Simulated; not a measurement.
`C[Se]BCl` + H₂ → `ClB[SeH]` + CH₄  (hydrogenolysis of the Se–C bond)

Calculated with an electronic-structure code (gas phase, PBE0-D4/def2-TZVP geometries, no zero-point term in ΔE). CCSD(T)/CBS is the MP2 limit (def2-TZVPP, def2-QZVPP) plus CCSD(T) − MP2 in def2-TZVPP, frozen cores. This one scheme is used for every species. For Se outer-core shells are correlated without core-valence functions, which leaves a few kJ/mol of doubt a bond. Scalar relativity is left out up to krypton. Each species was taken in one conformer, which may not be the lowest.

```csv
species,CCSD(T)/CBS(def2) energy (Eh)
`C[Se]BCl`,-2925.79549
H₂,-1.17544
`ClB[SeH]`,-2886.53463
CH₄,-40.46206
```

Question: Work out ΔE.

Answer: ΔE = (-2886.53463) + (-40.46206) − (-2925.79549) − (-1.17544) = -0.02576 Eh = -16.2 kcal/mol.

Question: What do rigid-rotor, harmonic-oscillator terms from PBE0-D4/def2-TZVP frequencies (298.15 K, 1 bar) make of the CCSD(T)/CBS value? (Best estimate.)

Answer: The calculation gave: ΔZPE = +3.2 kcal/mol, ΔH = -13.8 kcal/mol, ΔS = 11 J/(mol·K), ΔG = -14.6 kcal/mol.

Largest T1 diagnostic among the species: 0.012.

The D4 term adds +1.9 kcal/mol with B3LYP and +1.0 kcal/mol with PBE0; it sums over pairs of atoms, weighted by their polarisabilities, and B3LYP, whose exchange is more repulsive, gets the larger term. At CCSD(T), def2-SVP lies −4.2 kcal/mol from the extrapolated value and def2-TZVPP −0.2 kcal/mol.

B3LYP here is the variant with VWN-RPA as its local correlation; programs differ in this.

Wall times of runs on species here (2 to 8 atoms): PBE0-D4/def2-TZVPP single point (4 runs), 0.05 to 3.5 s each on 2 to 4 threads; CCSD(T)/def2-QZVPP single point (2 runs), 0.15 to 4.8 s each on 2 threads; MP2/def2-QZVPP single point (2 runs), 14 to 17 s each on 2 to 4 threads; PBE0-D4/def2-TZVP vibrational analysis (4 runs), 0.15 to 91 s each on 2 to 4 threads. The processor was Arm Neoverse V1 (where recorded). Some hosts were shared, and the program was a development build.
